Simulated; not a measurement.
Basis sets compared for SiMe3(NHEt) (C₅H₁₅NSi). Charge 0, multiplicity 1. Geometry PBE-D4/def2-SVP. The program on 4 threads of Intel Xeon 6975P-C on a shared host; times are rough, and most runs start from earlier orbitals.

Cartesian coordinates in Å:
```
C 0.0856 1.9693 -0.1428
C -2.2879 0.0591 0.2070
C -0.2724 0.4780 2.5450
C 0.6171 -1.5251 -1.1891
C 1.8491 -0.9888 -1.9289
N 0.4673 -1.0473 0.1753
Si -0.4768 0.3481 0.6712
H -0.0025 1.9128 -1.2481
H 1.1458 2.1918 0.0980
H -0.5299 2.8297 0.1953
H -2.9180 0.9190 0.5157
H -2.6816 -0.8549 0.6961
H -2.4138 -0.0632 -0.8890
H -0.6086 -0.4499 3.0512
H -0.8706 1.3216 2.9467
H 0.7859 0.6594 2.8264
H 1.2440 -1.3184 0.7843
H 0.6429 -2.6409 -1.2065
H -0.2998 -1.2500 -1.7560
H 1.8226 0.1178 -2.0008
H 1.9190 -1.4023 -2.9572
H 2.7824 -1.2657 -1.3940
```

Binding counts from free atoms (C triplet, N quartet, Si triplet, H doublet) in the same basis, without a counterpoise term.

```tsv
level	functions	energy (Eh)	HOMO (eV)	LUMO (eV)	binding per atom (eV)	wall time
PBE-D4/def2-SVP	177	-543.0904	-4.79	0.57	4.04	1.1 s
PBE0-D4/def2-SVP	177	-543.1717	-6.19	1.40	4.00	1.6 s
```

Task: Estimate the rows for PBE-D4/def2-TZVP (with forces), PBE0-D4/def2-TZVP.

Result: 
```tsv
level	functions	energy (Eh)	HOMO (eV)	LUMO (eV)	binding per atom (eV)	wall time
PBE-D4/def2-TZVP (with forces)	313	-543.4780	-5.01	0.03	4.02	2.6 s
PBE0-D4/def2-TZVP	313	-543.5501	-6.34	0.81	3.98	4.4 s
```
